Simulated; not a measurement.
Reactions of `[CH3][SbH][CH2]S`.

Isolated molecules relaxed with PBE0-D4/def2-TZVP; ΔE leaves out vibrations. CCSD(T)/CBS is the MP2 limit (def2-TZVPP, def2-QZVPP) plus CCSD(T) − MP2 in def2-TZVPP, frozen cores. This one scheme is used for every species. DFT in def2-TZVPP. Elements past krypton have def2 core potentials. For Mo, Sb outer-core shells are correlated without core-valence functions, which leaves a few kJ/mol of doubt a bond. Each species was taken in one conformer, which may not be the lowest.

```tsv
reaction	ωB97X-V (kcal/mol)	CCSD(T)/CBS(def2) (kcal/mol)
`[CH3][SbH][CH2]S` + `CCNCN` → `[CH3][SbH][CH2]N` + `CCNCS`	4.3	4.6
`[CH3][SbH][CH2]S` + `OCCO` → `COCCO` + `S[CH2][SbH2]`	13.3	16.5
`[CH3][SbH][CH2]S` + ethanol → `CC[O][SbH][CH3]` + CH₃SH	-8.5	-6.8
`[CH3][SbH][CH2]S` + H₂O → `[CH3][SbH][CH2]O` + H₂S	11.7	14.4
`[CH3][SbH][CH2]S` + `NCCO` → `[CH3][SbH][NH2]` + `OCCCS`	-9.2	-8.5
`[CH3][SbH][CH2]S` + `[OH][Mo]([OH])([F])([F])([F])[Cl]` → `C[O][Mo]([OH])([F])([F])([F])[Cl]` + `S[CH2][SbH2]`	7.0	8.1
`[CH3][SbH][CH2]S` + tert-butanol → `[CH3][SbH][OH]` + `CC(C)(C)CS`	-14.0	-14.0
`[CH3][SbH][CH2]S` + `C=C(C)CO` → `[CH3][SbH][CH2]O` + `C=C(C)CS`	4.2	4.3
```

Largest T1 diagnostic: 0.025, for `[OH][Mo]([OH])([F])([F])([F])[Cl]`, so its coupled-cluster energy is less sure.

Wall-clock times of runs on species here: PBE0-D4/def2-TZVP vibrational analysis (9 runs), 0.8 s to 4.9 min each. They ran on 2 to 4 threads of various AMD EPYC, Arm Neoverse and Intel Xeon processors (where recorded), plus one NVIDIA H100 GPU for one of the runs. Some shared hosts and GPUs; development build.
